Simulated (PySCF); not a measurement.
Quadrupole couplings in SMILES [BH2][GeH2][NH][SiH3], BGeH8NSi

Numbering as in the mapped SMILES `[BH2:1][GeH2:2][NH:3][SiH3:4]`. Hydrogens are named by the atom that carries them.

[PySCF 2.14 with density-fitted X2C routines: field gradients with picture change; PBE0/pcJ-1 (dyall-v2z on Ge, pcJ-1 with s functions decontracted on Si), spin–orbit X2C-1e with SNSO screening, no solvent, finite nuclei, PBE0-D3(BJ)/def2-SVP geometry]

Quadrupole moments (barn): 73Ge -0.196, 14N 0.02044, 11B 0.04059.

(1) Give Vzz, the asymmetry η and eQq/h.

(2) What do the heavy atoms' gradients become without picture change, and without relativity?

Answers

(1) 
```tsv
nucleus	atoms	Vzz (au)	η	eQq/h (MHz)
73Ge	Ge2	1.061	0.66	-48.9
14N	N3	-0.889	0.24	-4.27
11B	B1	0.613	0.09	5.85
```

(2) 
```tsv
atoms	with picture change	without	non-relativistic
Ge2	1.061	1.095	1.019
```

Vzz in au. Without picture change the untransformed operator acts on decoupled orbitals, whose amplitude near the nucleus is too large.

Run times: of two timed runs behind this (inputs of 12 atoms), the shorter took 22 s of wall time and the longer 69 s, on one thread of AMD EPYC 9R45. The hosts were shared with other jobs.
